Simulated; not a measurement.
Reactions of `C=C(Cl)[SiH2][AlH2]`.

Program: an electronic-structure code. Geometries: PBE0-D4/def2-TZVP. ΔE: electronic, gas phase. CCSD(T)/CBS adds triple-zeta CCSD(T) − MP2 to the extrapolated MP2 energy (def2 sets, frozen cores). This one scheme is used for every species. DFT in def2-TZVPP. B3LYP here is the variant with VWN-RPA as its local correlation; programs differ in this. One conformer a species, not always the lowest. Close contacts that the SMILES don't draw, and that count in the energies: Al···Cl 2.59 Å in `C=C(Cl)[SiH2][AlH2]`.

```json
{"reaction": "`C=C(Cl)[SiH2][AlH2]` + `O[SiH3]` → `[AlH2][SiH2]O[SiH3]` + `C=CCl`", "B3LYP-D4 (kJ/mol)": "-80", "ωB97X-V (kJ/mol)": "-77", "B2PLYP (kJ/mol)": "-83", "PBE0-D4 (kJ/mol)": "-65", "CCSD(T)/CBS(def2) (kJ/mol)": "-74"}
{"reaction": "`C=C(Cl)[SiH2][AlH2]` + `COBO` → `O[SiH2][AlH2]` + `C=C(Cl)BOC`", "B3LYP-D4 (kJ/mol)": "48", "ωB97X-V (kJ/mol)": "50", "B2PLYP (kJ/mol)": "45", "PBE0-D4 (kJ/mol)": "57", "CCSD(T)/CBS(def2) (kJ/mol)": "50"}
{"reaction": "`C=C(Cl)[SiH2][AlH2]` + CH₃OH → `CO[SiH2][AlH2]` + `C=CCl`", "B3LYP-D4 (kJ/mol)": "-65", "ωB97X-V (kJ/mol)": "-64", "B2PLYP (kJ/mol)": "-71", "PBE0-D4 (kJ/mol)": "-52", "CCSD(T)/CBS(def2) (kJ/mol)": "-59"}
{"reaction": "`C=C(Cl)[SiH2][AlH2]` → `[Cl][Al]1[CH2]C[SiH2]1`", "B3LYP-D4 (kJ/mol)": "-231", "ωB97X-V (kJ/mol)": "-246", "B2PLYP (kJ/mol)": "-243", "PBE0-D4 (kJ/mol)": "-253", "CCSD(T)/CBS(def2) (kJ/mol)": "-243"}
{"reaction": "`C=C(Cl)[SiH2][AlH2]` + H₂S → `C=C(Cl)[SiH2]S` + `[AlH3]`", "B3LYP-D4 (kJ/mol)": "-42", "ωB97X-V (kJ/mol)": "-40", "B2PLYP (kJ/mol)": "-45", "PBE0-D4 (kJ/mol)": "-30", "CCSD(T)/CBS(def2) (kJ/mol)": "-39"}
{"reaction": "`C=C(Cl)[SiH2][AlH2]` + H₂ → `C=C[SiH2][AlH2]` + HCl", "B3LYP-D4 (kJ/mol)": "-53", "ωB97X-V (kJ/mol)": "-54", "B2PLYP (kJ/mol)": "-61", "PBE0-D4 (kJ/mol)": "-49", "CCSD(T)/CBS(def2) (kJ/mol)": "-54"}
{"reaction": "`C=C(Cl)[SiH2][AlH2]` → `C=[CH][AlH][SiH2]Cl`", "B3LYP-D4 (kJ/mol)": "-141", "ωB97X-V (kJ/mol)": "-139", "B2PLYP (kJ/mol)": "-146", "PBE0-D4 (kJ/mol)": "-134", "CCSD(T)/CBS(def2) (kJ/mol)": "-142"}
{"reaction": "`C=C(Cl)[SiH2][AlH2]` + `F[SiH](F)S` → `C=C(Cl)[SiH2]S` + `F[SiH](F)[AlH2]`", "B3LYP-D4 (kJ/mol)": "32", "ωB97X-V (kJ/mol)": "36", "B2PLYP (kJ/mol)": "32", "PBE0-D4 (kJ/mol)": "41", "CCSD(T)/CBS(def2) (kJ/mol)": "37"}
{"reaction": "`C=C(Cl)[SiH2][AlH2]` + H–F → `C=C(F)[SiH2][AlH2]` + HCl", "B3LYP-D4 (kJ/mol)": "30", "ωB97X-V (kJ/mol)": "28", "B2PLYP (kJ/mol)": "30", "PBE0-D4 (kJ/mol)": "39", "CCSD(T)/CBS(def2) (kJ/mol)": "44"}
{"reaction": "`C=C(Cl)[SiH2][AlH2]` + NH₃ → `N[SiH2][AlH2]` + `C=CCl`", "B3LYP-D4 (kJ/mol)": "-18", "ωB97X-V (kJ/mol)": "-19", "B2PLYP (kJ/mol)": "-24", "PBE0-D4 (kJ/mol)": "-11", "CCSD(T)/CBS(def2) (kJ/mol)": "-14"}
```

Largest T1 diagnostic: 0.013, for `C=C(F)[SiH2][AlH2]`.

Wall times of runs on species here (2 to 12 atoms): PBE0-D4/def2-TZVPP single point (23 runs), 0.05 to 7.5 s each; B3LYP-D4/def2-TZVPP single point (23 runs), 0.1 to 12 s each; wB97X-V/def2-TZVPP single point (23 runs), 0.15 to 17 s each; PBE0-D4/def2-TZVP relaxation (23 runs), 0.15 s to 4.6 min each; CCSD(T)/def2-TZVPP single point (23 runs), 0.1 s to 9.1 min each; PBE0-D4/def2-TZVP vibrational analysis (18 runs), 0.15 s to 3.5 min each. They ran on 2 to 4 threads of various AMD EPYC, Arm Neoverse and Intel Xeon processors (where recorded). Some hosts were shared, and the program was a development build.
